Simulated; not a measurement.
All-electron atom: Rn XLIX in [Kr] 4d2. All-electron calculation, scalar-relativistic Kohn-Sham, PBEsol, spin-polarised, spherical densities, point nucleus; open shells are filled with parallel spins first (spin-orbit coupling, left out, can overturn this in heavy ions). Program: a radial shooting solver on a logarithmic mesh with Libxc functionals.

Unscreened Slater integrals over Kohn-Sham orbitals (hartree). They are taken over the spin-up orbitals.

integral,value
"F0(4d,4d)",2.6755
"F2(4d,4d)",1.3607
"F4(4d,4d)",0.92875
"F0(4d,4p)",2.6591
"F2(4d,4p)",1.3576
"G1(4d,4p)",1.6783
"G3(4d,4p)",1.0794
"F0(4d,4s)",2.7103
"G2(4d,4s)",1.3475
"F0(4d,3d)",3.4174
"F2(4d,3d)",1.0320
"F4(4d,3d)",0.52295
"G0(4d,3d)",0.32528
"G2(4d,3d)",0.41992
"G4(4d,3d)",0.33268
"F0(4p,4p)",2.6515
"F2(4p,4p)",1.3768
"F0(4p,4s)",2.7004
"G1(4p,4s)",1.8146
"F0(4p,3d)",3.3567
"F2(4p,3d)",0.97517
"G1(4p,3d)",0.31465
"G3(4p,3d)",0.31973
"F0(4s,4s)",2.7547
"F0(4s,3d)",3.4472
"G2(4s,3d)",0.33293
"F0(3d,3d)",6.1271
"F2(3d,3d)",3.1385
"F4(3d,3d)",2.0232

Derived for the open shells (J is the average intra-shell exchange parameter used in DFT+U). 4d: Racah B = F2/49 - 5 F4/441 = 0.01724 hartree, C = 35 F4/441 = 0.07371 hartree, C/B = 4.28, F4/F2 = 0.683, J = (F2 + F4)/14 = 0.1635 hartree.

Time and hardware: the calculation behind this took 0.21 s (wall time) on one thread (processor not recorded).
